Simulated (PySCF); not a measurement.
Ce(CH3)4 at several levels of theory

Computed with PySCF 2.14.0 (density fitting, no spin-orbit coupling) at the geometry relaxed with TPSS:

```xyz
17
Ce(CH3)4 (singlet)
Ce    0.0000    0.0000    0.0089
C     1.4312    1.3326    1.3971
H     1.3097    2.4177    1.1889
H     1.2141    1.1802    2.4767
H     2.5041    1.0876    1.2412
C    -1.4312   -1.3326    1.3971
H    -1.3097   -2.4177    1.1889
H    -1.2141   -1.1802    2.4767
H    -2.5041   -1.0876    1.2412
C     1.3283   -1.4338   -1.3812
H     1.1263   -1.2530   -2.4594
H     2.4174   -1.2783   -1.2222
H     1.1193   -2.5081   -1.1858
C    -1.3283    1.4338   -1.3812
H    -1.1263    1.2530   -2.4594
H    -2.4174    1.2783   -1.2222
H    -1.1193    2.5081   -1.1858
```

| level | basis | state | HOMO (eV) | gap (eV) | charge on Ce1 (e) | population of f-type functions on Ce1 (polarisation alone where 4f lies in the core) | dipole about the centre of mass (D) | largest force component (eV/Å) |
| --- | --- | --- | --- | --- | --- | --- | --- | --- |
| TPSS | Ce lcecp-2-SVP with ECP46, C def2-SVP, H def2-SVP | singlet | – | – | 1.33 | 0.06 | 0.00 | 0.01 |
| B3LYP | the same | singlet | – | – | 1.31 | 0.07 | 0.00 | 0.12 |
| HF | the same | singlet | – | – | 1.97 | 0.08 | 0.00 | 0.41 |
| revPBE | the same | singlet | – | – | 1.24 | 0.06 | 0.00 | 0.13 |
| TPSS | Ce lcecp-2-TZVP with ECP46, C def2-TZVP, H def2-TZVP | singlet | – | – | 1.76 | 0.07 | 0.00 | 0.30 |
| TPSS | Ce x2c-SVPall, C x2c-SVPall, H x2c-SVPall | singlet | -5.44 | 1.49 | 0.72 | 1.01 | 0.00 | 0.24 |

In the lcecp rows the 4f levels are missing from HOMO and gap, and the state counts the valence alone.

Charges are Mulliken's, which hang on the basis. The relaxation used the grid (50, 194), these runs (75, 302) or, all-electron (x2c bases, spin-free X2C Hamiltonian), (99, 590).

Q: What does PBE0 with Ce lcecp-2-SVP with ECP46, C def2-SVP, H def2-SVP give here?

A: state singlet, charge on Ce1 (e) 1.42, population of f-type functions on Ce1 (polarisation alone where 4f lies in the core) 0.07, dipole about the centre of mass (D) 0.00, largest force component (eV/Å) 0.15. Time: 8.4 s on 4 threads of Arm Neoverse V1 (shared host), from an already converged density.

No frequency check is given that shows the relaxed geometry to be a minimum.
